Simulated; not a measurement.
Gas-phase electronic energies from the program, PBE0-D4/def2-TZVP geometries. CBS: MP2 limit from def2 TZ/QZ plus the TZ coupled-cluster correction, frozen cores. This one scheme is used for every species. DFT in def2-TZVPP. Each species was taken in one conformer, which may not be the lowest.

Consider the formal exchange of groups at a C–N bond: `CN[Si](F)(F)NC` + `c1c[nH]cn1` → `Cc1ncc[nH]1` + `CN[Si](N)(F)F`.

Is it downhill or uphill in electronic energy at CCSD(T)/CBS, and by how much? (Estimate.)

The calculation gave: Downhill: ΔE = -61.1 kJ/mol.

What do these levels give: r2SCAN-D4, PBE0-D4, ωB97M-V, SCS-MP2/def2-TZVPP, MP2/def2-QZVPP, HF/CBS(def2)? (Best estimate.)

The calculation gave: r2SCAN-D4 -61.9, PBE0-D4 -60.0, ωB97M-V -59.8, SCS-MP2/def2-TZVPP -59.5, MP2/def2-QZVPP -63.9, HF/CBS(def2) -59.2 kJ/mol.

Largest T1 diagnostic among the species: 0.012.

Wall-clock times of runs on species here: CCSD(T)/def2-TZVPP single point (4 runs), 8.5 s to 7.1 min each. They ran on 2 to 4 threads of various AMD EPYC, Arm Neoverse and Intel Xeon processors, plus one NVIDIA H100 GPU for one of the runs. Shared hosts and GPUs; development build.
